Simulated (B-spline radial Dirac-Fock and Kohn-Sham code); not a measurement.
# K-shell conversion coefficients of Pu against transition energy

Level of theory: a Dirac-Hartree-Slater potential of the neutral atom with a Latter tail (no hole, which puts coefficients of high multipoles low close above an edge), finite nucleus with surface currents; an atomic code on a B-spline grid. Subshells within 1 keV of threshold and pair formation are left out.

```
energy (keV)       E4      E5       M1      M2      M3      M4
         197    0.627    1.30     3.07    10.5    21.5    40.3
         200    0.634    1.34     2.94    9.98    20.6    39.1
         395    0.292   0.694    0.445    1.16    2.41    4.98
         415    0.264   0.622    0.389   0.994    2.05    4.20
         434    0.241   0.562    0.345   0.869    1.77    3.60
         443    0.231   0.536    0.326   0.817    1.66    3.36
         488    0.189   0.426    0.251   0.612    1.22    2.41
         500    0.179   0.402    0.235   0.570    1.13    2.21
         597    0.122   0.260    0.146   0.340   0.646    1.21
         611    0.116   0.245    0.137   0.318   0.601    1.12
         618    0.113   0.238    0.133   0.308   0.580    1.08
         759   0.0718   0.142   0.0767   0.173   0.311   0.547
        1000   0.0393  0.0717   0.0368  0.0816   0.139   0.228
        1440   0.0181  0.0301   0.0139  0.0315  0.0508  0.0776
        1940  0.00977  0.0153  0.00622  0.0148  0.0233  0.0341
        1970  0.00947  0.0148  0.00597  0.0143  0.0224  0.0327
        2000  0.00918  0.0143  0.00573  0.0137  0.0216  0.0314
```

**Question.** How fast do they fall between 1940 and 2000 keV?

**Answer.** As powers of the energy: E4 E^-2.05, E5 E^-2.22, M1 E^-2.72, M2 E^-2.50, M3 E^-2.55, M4 E^-2.67.

Values without a named source are computed, but for edge energies of neutral atoms, which are taken from tables.
